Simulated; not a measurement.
`BCBS` + `[NH2][Al]([SH])[SH]` → `BCBN` + `[SH][Al]([SH])[SH]`  (redistribution)

Gas-phase electronic energies from the program, PBE0-D4/def2-TZVP geometries. CCSD(T)/CBS adds triple-zeta CCSD(T) − MP2 to the extrapolated MP2 energy (def2 sets, frozen cores). This one scheme is used for every species. Functionals use def2-TZVPP. Each species was taken in one conformer, which may not be the lowest.

```tsv
level	ΔE (kcal/mol)	difference from CCSD(T)/CBS
B97M-V	-15.5	0.2
r2SCAN0-D4	-16.2	-0.5
ωB97X-V	-15.8	-0.1
PBE0	-16.8	-1.1
BHLYP	-16.3	-0.6
CAM-B3LYP	-16.1	-0.4
MP2/def2-TZVPP	-15.5	0.2
CCSD(T)/def2-TZVPP	-15.6	0.1
SCS-MP2/def2-QZVPP	-15.4	0.3
CCSD/CBS(def2)	-15.7	0.0
CCSD(T)/CBS	-15.7	0
```

Largest T1 diagnostic among the species: 0.014.

At CCSD(T), def2-SVP lies −1.6 kcal/mol from the extrapolated value and def2-TZVPP +0.1 kcal/mol. Leaving LDA and LC-ωPBE aside and taking each functional with its dispersion term where it has one, the values, not all of them listed here, spread over 1.3 kcal/mol, from HSE06-D4 to B97M-V.

CCSD(T)/CBS has its own doubt, a few kJ/mol and more with outer-core shells, so smaller differences from it don't rank the levels.

Wall-clock times of runs on species here (7 to 11 atoms): PBE0-D4/def2-TZVPP single point (4 runs), 1.3 to 9.6 s each; PBE0-D4/def2-TZVP vibrational analysis (4 runs), 39 s to 5.5 min each. They ran on 2 to 4 threads of various Arm Neoverse and Intel Xeon processors (where recorded). Some hosts were shared, and the program was a development build.
